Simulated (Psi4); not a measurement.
HF$_{2}$O (SMILES F[OH+]F), charge +1, singlet, geometry from GFN2-xTB. Base run: CCSD(T)/aug-cc-pVDZ (Psi4).

Here is a job for Psi4.
```
memory 2 GB

molecule mol {
1 1
  F    -0.021022    1.090998   -0.294972
  O     0.159189    0.002840    0.494662
  F    -0.050006   -1.095741   -0.273088
  H    -0.634258    0.019968    1.155242
}

set basis aug-cc-pvdz
set reference rhf
set freeze_core true

energy('ccsd(t)')
print_variables()
```

Each row names what was changed in the base input (with any setting that the change needs).

```json
[
 {"change": "base", "ΔE vs base (kcal/mol)": "0.000", "MP2 correlation (Eh)": "-0.61671", "basis functions": "78", "core-seconds (rough)": "30"},
 {"change": "method = mp3", "ΔE vs base (kcal/mol)": "20.41", "MP2 correlation (Eh)": "-0.61666", "basis functions": "78", "core-seconds (rough)": "3"},
 {"change": "method = ccsd", "ΔE vs base (kcal/mol)": "12.75", "MP2 correlation (Eh)": "-0.61671", "basis functions": "78", "core-seconds (rough)": "20"},
 {"change": "method = mp4", "ΔE vs base (kcal/mol)": "-0.314", "MP2 correlation (Eh)": "-0.61671", "basis functions": "78", "core-seconds (rough)": "10"},
 {"change": "method = qcisd(t)", "ΔE vs base (kcal/mol)": "-0.582", "MP2 correlation (Eh)": "-0.61671", "basis functions": "78", "core-seconds (rough)": "20"},
 {"change": "method = fno-ccsd(t)", "ΔE vs base (kcal/mol)": "0.000", "MP2 correlation (Eh)": "-0.61671", "basis functions": "78", "core-seconds (rough)": "20"},
 {"change": "method = mp2", "ΔE vs base (kcal/mol)": "22.44", "MP2 correlation (Eh)": "-0.61666", "basis functions": "78", "core-seconds (rough)": "3"},
 {"change": "method = dlpno-mp2", "ΔE vs base (kcal/mol)": "22.52", "MP2 correlation (Eh)": "-0.61653", "basis functions": "78", "core-seconds (rough)": "3"}
]
```
